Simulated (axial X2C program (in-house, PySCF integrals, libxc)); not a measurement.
# Spin–orbit effects down a group: molecules with P (ions), CCSD(T)

All values come from calculations with an axial X2C code built on PySCF integrals, spin-free (one-electron X2C) or two-component (2c: spin–orbit coupling with atomic mean-field Coulomb and Gaunt terms, which also bring small scalar terms), in Dyall basis sets with cores contracted in-house; open shells are unrestricted.

Basis sets: Cs dyall-cv3z, Fr dyall-cv3z, H dyall-v3z, K dyall-cv3z, Li dyall-cv3z, Na dyall-cv3z, P dyall-v3z, Rb dyall-cv3z. Frozen shells (counts by l): PH⁺ P 2s1p, H none, 5 electrons correlated; LiP⁺ P 2s1p, Li 1s, 5 electrons correlated; NaP⁺ P 2s1p, Na 1s, 13 electrons correlated; KP⁺ K 2s1p, P 2s1p, 13 electrons correlated; RbP⁺ Rb 3s2p1d, P 2s1p, 13 electrons correlated; CsP⁺ Cs 4s3p2d, P 2s1p, 13 electrons correlated; FrP⁺ Fr 5s4p3d1f, P 2s1p, 13 electrons correlated. Coupled cluster in natural virtuals with an MP2 remainder. Where the outer core of a metal is frozen, bonds come out longer and ionisation energies lower. Frozen cores can differ along the series, which adds to the trend.

```csv
molecule,spin-free state,Re (Å),ωe (cm⁻¹),De (eV),2c state,Re 2c (Å),ωe 2c (cm⁻¹),De 2c (eV)
PH⁺,"M_S = 1/2, Λ = 1",1.431,2372.7,3.39,Ω = 1/2,1.432,2372.1,3.41
LiP⁺,"M_S = 3/2, Λ = 0",2.691,241.0,0.37,Ω = 3/2,2.691,241.1,0.37
NaP⁺,"M_S = 3/2, Λ = 0",3.051,128.7,0.23,Ω = 3/2,3.052,128.7,0.23
KP⁺,"M_S = 3/2, Λ = 0",3.508,85.2,0.14,Ω = 3/2,3.508,85.2,0.14
RbP⁺,"M_S = 3/2, Λ = 0",3.689,67.5,0.12,Ω = 3/2,3.689,67.5,0.12
CsP⁺,"M_S = 3/2, Λ = 0",3.909,57.7,0.10,Ω = 3/2,3.909,57.7,0.10
FrP⁺,"M_S = 3/2, Λ = 0",3.982,54.5,0.09,Ω = 3/2,3.977,54.7,0.10
```

**Question.** Work out the shifts from the spin-free to the two-component result.

**Answer.** 

```csv
molecule,2c state,ΔRe (Å),Δωe (cm⁻¹),ΔDe (eV)
PH⁺,Ω = 1/2,0.001,-0.6,0.02
LiP⁺,Ω = 3/2,0.000,0.1,0.00
NaP⁺,Ω = 3/2,0.001,noise,0.00
KP⁺,Ω = 3/2,0.000,0.0,0.00
RbP⁺,Ω = 3/2,0.000,0.0,0.00
CsP⁺,Ω = 3/2,0.000,0.0,0.00
FrP⁺,Ω = 3/2,-0.005,0.2,0.01
```

Shifts of one unit in the last digit are rounding. Where the truncated virtual spaces of the two runs make Δωe unreliable it is marked noise.

Fragments in 2c: P+ + H, P + Li+, P + Na+, K+ + P, Rb+ + P, Cs+ + P, Fr+ + P. Each entry is the lowest single determinant of a limited PBE0 search at one distance. De goes to single-determinant-based atoms at the same level (for ions the charge split of lowest energy) and is withheld (n/a) where an atom does not fit its ground term or J level. Main or longest-lived isotopes. One determinant is a doubtful description, or other states lie close, for LiP⁺, NaP⁺, KP⁺, RbP⁺, CsP⁺, FrP⁺; these need not be ground states, and all values refer to the states named. With several unpaired electrons the Ω given is that of one determinant, not necessarily of the lowest component. Some light 2c atoms are not at their ground J level, so De misses part of their lowering (0.04 eV or less).

Timing: 14 timed runs behind this (inputs of 2 atoms) took 2 to 51 s of wall time each (median 32 s), on one thread of various Arm Neoverse and Intel Xeon processors (where recorded). Some hosts were shared with other jobs.
